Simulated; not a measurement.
System: CH₃FSn, charge 0, singlet. CH3FSn (SMILES [CH3][Sn][F]).
B3LYP-D3(BJ)/def2-TZVP minimum from the program:
```xyz
6

Sn    -0.0540    -0.0486     0.3864
F     -0.2660    -1.3667    -1.0599
C      0.5332     1.5512    -1.0009
H      0.7409     2.4956    -0.4958
H     -0.2692     1.6981    -1.7286
H      1.4220     1.2313    -1.5511
```
Charge 0, spin multiplicity 1.

Quantity: atomisation energy (electronic, to ground-state atoms), in kcal/mol. Open shells are spin-unrestricted; no spin-orbit coupling. Correlated methods leave the cores frozen (noble-gas shells, and filled d and f shells in the p block). Past Kr the def2 sets carry scalar-relativistic core potentials. CBS(X,Y): correlation extrapolated as X^-3, Hartree-Fock from the larger set. A bracket is a step between two methods taken in the basis named. For partners of very few electrons the exact lower level stands in for a higher one. Spin-orbit terms, left out, reach several kcal/mol for Br and I, and more for heavier atoms.

CCSD(T)/CBS(def2-TZVPP,def2-QZVPP) + [CCSDT(Q) - CCSD(T)]/def2-SVP gives 486.8 kcal/mol.

Q: What does PBE/def2-TZVPD give here, and how do the other levels compare?

A: PBE gives 492.9 kcal/mol, 6.1 kcal/mol above it. Differences of the others: r2SCAN/def2-TZVPD -2.1; B3LYP/def2-TZVPD -4.7; wB97M-V/def2-TZVPD -2.5; B2PLYP/def2-TZVPD -7.1; CCSD(T)/CBS(def2-TZVPP,def2-QZVPP) -0.6 kcal/mol.
